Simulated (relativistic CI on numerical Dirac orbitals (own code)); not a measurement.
## Electric-dipole transitions in Bh LXXXI

Computed by Dirac-Coulomb-Breit CI, KLI orbitals optimised for each configuration, model QED (radiative potential, 1s self-energy scaled to tabulated hydrogen-like ionisation energies), unscaled Slater integrals (own radial code, finite nucleus).

Configuration list (outside the closed core [Ne]): 3s2 3p6 3d9, 3s2 3p5 3d10, 3s 3p6 3d10, 3s2 3p6 3d8 4s, 3s2 3p6 3d8 4p, 3s2 3p6 3d8 4d, 3s2 3p4 3d10 4s, 3s2 3p5 3d9 4s, 3s2 3p6 3d8 4f, 3s2 3p4 3d10 4p, 3s2 3p6 3d7 4s2, 3s2 3p5 3d9 4p, 3s2 3p4 3d10 4d, 3s2 3p6 3d7 4s 4p, 3s 3p5 3d10 4s, 3s2 3p5 3d9 4d. Levels of other configurations are missing.

| λ vac (nm) | Lower | Upper | A (s⁻¹) | gf | Branching (%) |
| --- | --- | --- | --- | --- | --- |
| 0.22776 | 3s2 3p6 3d9 2D_5/2 [1] | 3s2 3p6 3d8 4f 2F°_7/2 [153] | 8.48e+14 | 5.27e+00 | 99.9 |
| 0.22839 | 3s2 3p6 3d9 2D_5/2 [1] | 3s2 3p6 3d8 4f 2F°_7/2 [152] | 8.79e+14 | 5.50e+00 | 99.9 |
| 0.22840 | 3s2 3p6 3d9 2D_5/2 [1] | 3s2 3p6 3d8 4f 2D°_5/2 [151] | 1.46e+15 | 6.87e+00 | 100.0 |
| 0.22925 | 3s2 3p6 3d9 2D_5/2 [1] | 3s2 3p6 3d8 4f 2D°_3/2 [150] | 4.31e+14 | 1.36e+00 | 99.9 |
| 0.22937 | 3s2 3p6 3d9 2D_5/2 [1] | 3s2 3p6 3d8 4f 2P°_3/2 [149] | 5.04e+14 | 1.59e+00 | 99.9 |
| 0.26258 | 3s2 3p6 3d9 2D_5/2 [1] | 3s2 3p5 3d9 4s 2F°_7/2 [46] | 1.09e+14 | 9.03e-01 | 95.4 |
| 0.26390 | 3s2 3p6 3d9 2D_3/2 [2] | 3s2 3p6 3d8 4p 2F°_5/2 [84] | 1.14e+14 | 7.12e-01 | 88.9 |
| 0.26430 | 3s2 3p6 3d9 2D_5/2 [1] | 3s2 3p6 3d8 4p 2D°_5/2 [40] | 9.96e+13 | 6.26e-01 | 92.4 |
| 0.26482 | 3s2 3p6 3d9 2D_5/2 [1] | 3s2 3p6 3d8 4p 2F°_7/2 [38] | 7.97e+13 | 6.71e-01 | 88.7 |
| 0.28697 | 3s2 3p6 3d9 2D_5/2 [1] | 3s2 3p6 3d8 4p 2F°_7/2 [30] | 6.35e+13 | 6.27e-01 | 99.8 |
| 0.45163 | 3s2 3p6 3d9 2D_3/2 [2] | 3s2 3p5 3d10 2P°_1/2 [4] | 1.44e+14 | 8.79e-01 | 99.9 |
| 0.48502 | 3s2 3p5 3d10 2P°_3/2 [3] | 3s 3p6 3d10 2S_1/2 [5] | 1.62e+14 | 1.15e+00 | 99.5 |
| 1.1717 | 3s2 3p6 3d8 4p 4D°_7/2 [11] | 3s2 3p5 3d9 4p 4P_5/2 [68] | 2.87e+13 | 3.54e+00 | 96.0 |
| 1.1798 | 3s2 3p6 3d8 4p 2G°_9/2 [12] | 3s2 3p5 3d9 4p 2F_7/2 [67] | 1.33e+13 | 2.22e+00 | 52.3 |
| 1.1907 | 3s2 3p6 3d8 4s 2F_7/2 [7] | 3s2 3p5 3d9 4s 2D°_5/2 [52] | 1.90e+13 | 2.43e+00 | 20.6 |
| 1.1938 | 3s2 3p6 3d8 4s 4F_9/2 [6] | 3s2 3p5 3d9 4s 4D°_7/2 [51] | 1.34e+13 | 2.29e+00 | 34.8 |
| 1.1983 | 3s2 3p6 3d8 4p 2H°_9/2 [28] | 3s2 3p6 3d8 4d 2H_9/2 [129] | 1.11e+13 | 2.40e+00 | 59.1 |
| 1.1989 | 3s2 3p6 3d8 4p 2P°_1/2 [15] | 3s2 3p6 3d8 4d 2D_3/2 [71] | 2.16e+13 | 1.86e+00 | 94.2 |
| 1.1994 | 3s2 3p6 3d8 4p 4D°_7/2 [11] | 3s2 3p6 3d8 4d 2G_9/2 [64] | 7.13e+12 | 1.54e+00 | 34.6 |
| 1.2007 | 3s2 3p6 3d8 4p 2F°_5/2 [14] | 3s2 3p6 3d8 4d 2F_5/2 [66] | 1.48e+13 | 1.92e+00 | 62.7 |
| 1.2016 | 3s2 3p6 3d8 4p 2G°_9/2 [12] | 3s2 3p6 3d8 4d 2G_9/2 [64] | 1.34e+13 | 2.89e+00 | 64.9 |
| 1.2064 | 3s2 3p6 3d8 4p 2F°_5/2 [14] | 3s2 3p6 3d8 4d 2G_7/2 [65] | 1.36e+13 | 2.37e+00 | 72.2 |
| 1.2090 | 3s2 3p6 3d8 4p 4G°_5/2 [39] | 3s2 3p6 3d8 4d 4H_7/2 [190] | 1.82e+13 | 3.19e+00 | 98.6 |
| 1.2104 | 3s2 3p6 3d8 4p 4G°_7/2 [24] | 3s2 3p6 3d8 4d 4H_9/2 [112] | 1.79e+13 | 3.93e+00 | 98.5 |
| 1.2106 | 3s2 3p6 3d8 4p 2D°_5/2 [27] | 3s2 3p6 3d8 4d 2F_7/2 [123] | 1.45e+13 | 2.55e+00 | 77.8 |
| 1.2121 | 3s2 3p6 3d8 4p 2G°_9/2 [12] | 3s2 3p6 3d8 4d 2H_11/2 [61] | 1.79e+13 | 4.73e+00 | 99.6 |
| 1.2140 | 3s2 3p6 3d9 2D_5/2 [1] | 3s2 3p5 3d10 2P°_3/2 [3] | 7.84e+12 | 6.93e-01 | 97.6 |
| 1.2147 | 3s2 3p6 3d8 4p 2H°_9/2 [28] | 3s2 3p6 3d8 4d 2I_11/2 [121] | 1.78e+13 | 4.73e+00 | 99.6 |
| 1.2403 | 3s2 3p6 3d8 4s 2D_5/2 [8] | 3s2 3p5 3d9 4s 2D°_5/2 [49] | 1.13e+13 | 1.57e+00 | 27.1 |
| 1.2470 | 3s2 3p6 3d8 4s 4F_9/2 [6] | 3s2 3p5 3d9 4s 4F°_9/2 [45] | 7.24e+12 | 1.69e+00 | 82.6 |
| 1.2821 | 3s2 3p6 3d8 4s 2G_9/2 [20] | 3s2 3p6 3d8 4p 2G°_9/2 [91] | 9.72e+12 | 2.40e+00 | 60.1 |
| 1.2884 | 3s2 3p6 3d8 4s 2D_5/2 [8] | 3s2 3p6 3d8 4p 2F°_7/2 [44] | 1.34e+13 | 2.67e+00 | 57.4 |
| 1.2898 | 3s2 3p6 3d8 4s 4P_3/2 [22] | 3s2 3p6 3d8 4p 4D°_5/2 [90] | 1.39e+13 | 2.07e+00 | 79.6 |
| 1.2902 | 3s2 3p6 3d8 4s 4F_7/2 [16] | 3s2 3p6 3d8 4p 4F°_7/2 [75] | 7.90e+12 | 1.58e+00 | 42.1 |
| 1.2924 | 3s2 3p6 3d8 4s 2F_5/2 [33] | 3s2 3p6 3d8 4p 2G°_7/2 [158] | 1.59e+13 | 3.18e+00 | 99.9 |
| 1.2929 | 3s2 3p6 3d8 4s 4F_9/2 [6] | 3s2 3p6 3d8 4p 4F°_9/2 [37] | 5.11e+12 | 1.28e+00 | 50.2 |
| 1.2933 | 3s2 3p6 3d8 4s 4F_7/2 [16] | 3s2 3p6 3d8 4p 4G°_9/2 [74] | 1.57e+13 | 3.95e+00 | 99.7 |
| 1.2942 | 3s2 3p6 3d8 4s 4F_9/2 [6] | 3s2 3p6 3d8 4p 4G°_11/2 [35] | 1.57e+13 | 4.72e+00 | 100.0 |
| 1.2947 | 3s2 3p6 3d8 4s 4P_5/2 [18] | 3s2 3p6 3d8 4p 4D°_7/2 [80] | 1.12e+13 | 2.25e+00 | 59.2 |
| 1.2974 | 3s2 3p6 3d8 4s 2G_9/2 [20] | 3s2 3p6 3d8 4p 2H°_11/2 [85] | 1.56e+13 | 4.73e+00 | 100.0 |
| 1.2995 | 3s2 3p6 3d8 4s 2F_7/2 [7] | 3s2 3p6 3d8 4p 2F°_7/2 [38] | 7.37e+12 | 1.49e+00 | 8.2 |
| 1.3005 | 3s2 3p6 3d8 4s 2F_7/2 [7] | 3s2 3p6 3d8 4p 4F°_9/2 [37] | 5.04e+12 | 1.28e+00 | 49.6 |
| 1.3015 | 3s2 3p6 3d8 4s 2F_7/2 [7] | 3s2 3p6 3d8 4p 2D°_5/2 [36] | 8.50e+12 | 1.30e+00 | 11.2 |
| 1.3037 | 3s2 3p5 3d9 4s 4F°_9/2 [45] | 3s2 3p5 3d9 4p 4G_11/2 [179] | 1.45e+13 | 4.42e+00 | 78.1 |
| 3.1193 | 3s2 3p6 3d8 4p 4G°_11/2 [35] | 3s2 3p6 3d8 4d 4H_13/2 [76] | 1.44e+12 | 2.94e+00 | 99.2 |

Terms are leading LS components. Brackets give the number of a level in order of energy, since labels repeat. The list gives strong lines, with weight on those to low levels, without lines whose two gauges differ by over a factor of 2.5, among the lowest 200 of 694 levels, so that lines to higher ones, which can be the strongest, are missing. Levels whose partners in the same complex of configurations lie outside the list can be far off, and so can their lines. Rates are taken at the computed energies, electric ones in the length gauge.

At this charge energies of transitions that change n are usually good to better than 1 %, and those within a shell (Δn = 0) to a few per cent.

LS names give the leading component of a level, which can be under half, so a name can repeat, a term be missing and a line seem to break the LS rules.

The run behind this needed 0.84 s (wall time) on one thread (processor not recorded).
